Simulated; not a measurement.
Reactions of C4H9FO (`CCOC(C)F`).

Gas-phase electronic energies from the program, PBE0-D4/def2-TZVP geometries. CCSD(T)/CBS adds triple-zeta CCSD(T) − MP2 to the extrapolated MP2 energy (def2 sets, frozen cores). This one scheme is used for every species, atoms too. For atomizations the MP2-based limit and the directly extrapolated one differ by several kJ/mol either way, and by 10 to 25 for some Ge, Se and Sn compounds, so smaller differences from it don't rank the levels. DFT in def2-TZVPP. B3LYP here is the variant with VWN-RPA as its local correlation; programs differ in this. Open shells (•) are unrestricted, without spin–orbit coupling. Spin–orbit coupling would lower the free atoms: a little for C, F, O. Elements past krypton have def2 core potentials. For Ga, In outer-core shells are correlated without core-valence functions, so the limit isn't a true one: a few kJ/mol of doubt a bond, and 10 to 20 or more in all where bonds break to atoms. Scalar relativity is left out up to krypton. Each species was taken in one conformer, which may not be the lowest.

```json
{"reaction": "`CCOC(C)F` + H₂O → `CCOC(O)F` + CH₄", "B2PLYP (kJ/mol)": "5", "B3LYP-D4 (kJ/mol)": "3", "CCSD(T)/CBS(def2) (kJ/mol)": "15"}
{"reaction": "`CCOC(C)F` → 4 C• + F• + 9 H• + O•", "B2PLYP (kJ/mol)": "5854", "B3LYP-D4 (kJ/mol)": "5907", "CCSD(T)/CBS(def2) (kJ/mol)": "5910"}
{"reaction": "`CCOC(C)F` + `CC(=O)O` → `CCOC(C)OC(C)=O` + H–F", "B2PLYP (kJ/mol)": "18", "B3LYP-D4 (kJ/mol)": "14", "CCSD(T)/CBS(def2) (kJ/mol)": "4"}
{"reaction": "`CCOC(C)F` → `COCCCF`", "B2PLYP (kJ/mol)": "62", "B3LYP-D4 (kJ/mol)": "60", "CCSD(T)/CBS(def2) (kJ/mol)": "61"}
{"reaction": "`CCOC(C)F` + `C[NH][InH2]` → `C[N](C)[InH2]` + `COC(C)F`", "B2PLYP (kJ/mol)": "39", "B3LYP-D4 (kJ/mol)": "36", "CCSD(T)/CBS(def2) (kJ/mol)": "38"}
{"reaction": "`CCOC(C)F` + H₂ → `COC(C)F` + CH₄", "B2PLYP (kJ/mol)": "-61", "B3LYP-D4 (kJ/mol)": "-59", "CCSD(T)/CBS(def2) (kJ/mol)": "-55"}
{"reaction": "`CCOC(C)F` → `CCOC` + `[CH]F`", "B2PLYP (kJ/mol)": "431", "B3LYP-D4 (kJ/mol)": "430", "CCSD(T)/CBS(def2) (kJ/mol)": "435"}
{"reaction": "`CCOC(C)F` → `CC(O)F` + `C=C`", "B2PLYP (kJ/mol)": "72", "B3LYP-D4 (kJ/mol)": "76", "CCSD(T)/CBS(def2) (kJ/mol)": "77"}
{"reaction": "`CCOC(C)F` + `[GaH3]` → `C[CH](F)[GaH2]` + `CCO`", "B2PLYP (kJ/mol)": "18", "B3LYP-D4 (kJ/mol)": "17", "CCSD(T)/CBS(def2) (kJ/mol)": "13"}
{"reaction": "`CCOC(C)F` → `COC(C)F` + `[CH2]` (triplet)", "B2PLYP (kJ/mol)": "438", "B3LYP-D4 (kJ/mol)": "440", "CCSD(T)/CBS(def2) (kJ/mol)": "449"}
```

Largest T1 diagnostic: 0.018, for `[CH]F`.

Wall-clock times of runs on species here (2 to 21 atoms): PBE0-D4/def2-TZVPP single point (20 runs), 0.05 to 10 s each on 2 to 8 threads, plus one NVIDIA H100 GPU for 2 of the runs; B3LYP-D4/def2-TZVPP single point (20 runs), 0.1 to 11 s each on 2 to 8 threads, plus one NVIDIA H100 GPU for 2 of the runs; PBE0-D4/def2-TZVP relaxation (20 runs), 0.15 to 64 s each on 2 to 8 threads, plus one NVIDIA H100 GPU for 2 of the runs; CCSD(T)/def2-TZVPP single point (20 runs), 0.1 s to 30 min each on 2 to 8 threads, plus one NVIDIA H100 GPU for 2 of the runs; PBE0-D4/def2-TZVP vibrational analysis (18 runs), 0.15 s to 5.6 min each on 2 to 8 threads. They ran on various AMD EPYC, Arm Neoverse and Intel Xeon processors (where recorded). Some hosts and some GPUs were shared, and the program was a development build.
